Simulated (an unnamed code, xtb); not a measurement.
PBE against B3LYP (VWN5) for [BH4O3]+ (SMILES OB(O)[OH2+]), multiplicity 1. Each level is taken at its own relaxed geometries (xtb for GFN2-xTB; the unnamed code for the rest; where no basis is named, def2-TZVP; correlated levels with the program's default frozen cores; DFT functionals carry a dispersion term only where D3 is named).

The structure compared is the lowest at B3LYP (VWN5) among those that both levels reach and that pass the checks made (modes over 15 cm⁻¹, clear bonding, no singlet with degenerate open orbitals and, where defined, T1 under 0.022 for singlets or 0.03 for open shells and <S²> within 0.1 of the pure value). Its geometry at B3LYP (VWN5):

```xyz
8

O      1.0078    -0.9474    -0.3149
B      0.2149     0.0757    -0.0368
O      0.2557     1.3915     0.1037
O     -1.1793    -0.4139     0.1939
H      1.9476    -0.8252    -0.4946
H      1.0757     1.8870    -0.0078
H     -1.9098     0.1891     0.4169
H     -1.4127    -1.3570     0.1395
```
Charge +1, spin multiplicity 1.

```tsv
quantity	GFN2-xTB	PBE	B3LYP (VWN5)	MP2	PBE − B3LYP (VWN5)
OB(O)[OH2+] (C1) above OB(O)[OH2+] (C2v) [sorted bond angles differing by up to 11°] (kcal/mol)	-	4.1	4.4	4.6	-0.3
OB(O)[OH2+] (C2) above OB(O)[OH2+] (C2v) [B–O 1.32/1.54 against 1.32/1.50 Å; sorted bond angles differing by up to 14°; H–O–B–O torsions 13/16/164° against 0/180°] (kcal/mol)	8.9	11.9	12.5	13.3	-0.6
shortest O–B bond (Å)	1.312	1.333	1.324	1.328	+0.009
longest O–B bond (Å)	1.490	1.504	1.496	1.489	+0.008
mean O–H bond (Å)	0.964	0.976	0.969	0.970	+0.008
highest mode (cm⁻¹)	3613	3741	3829	3836	-88
harmonic zero-point energy (kcal/mol)	34.58	36.28	37.12	37.35	-0.84
```

A dash: that level gave no like point that passes the checks.

Energy differences are electronic, without zero-point terms. The ab initio and DFT runs are restricted. MP2 started from a stationary point reached with B3LYP (VWN5)/def2-TZVP. Only some starts were tried; other isomers or loose complexes may lie lower. Modes are matched by rank, not by symmetry. 

B3LYP (VWN5) is itself an approximate functional, so these are differences between two approximations. Differences are taken before rounding.
Bonds are judged by distance (1.2 times the sum of covalent radii, 1.32 for bridging hydrogen, 1.5 where pieces are held stiffly; atoms across a flat four-ring of two O, N, S or halogen bridges, and doubly bridged s-block atoms, are not joined).
